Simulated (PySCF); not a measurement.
The same groups moved round the core (silole cyano). All species are isolated molecules in the gas phase. Strings in code marks are SMILES.

The HOMO–LUMO gap from two functionals at the same geometries (B3LYP-D3(BJ)/def2-SVP), both in PySCF: PBE-D3(BJ)/def2-TZVP and B3LYP-D3(BJ)/def2-TZVP. B3LYP has the VWN-RPA correlation part, as in Gaussian. 

| species | PBE-D3(BJ)/def2-TZVP (eV) | B3LYP-D3(BJ)/def2-TZVP (eV) |
|---|---|---|
| `N#CC1=CC=C[SiH2]1` | 2.88 | 4.31 |
| `N#CC1=C[SiH2]C=C1` | 3.07 | 4.52 |
| `N#C[SiH]1C=CC=C1` | 3.22 | 4.72 |

Over these rows, drawn at random from the members with no instability flagged (it was tested for open shells, ions and some series alone), PBE minus B3LYP-D3(BJ): mean -1.46 eV, from -1.50 eV to -1.42 eV.
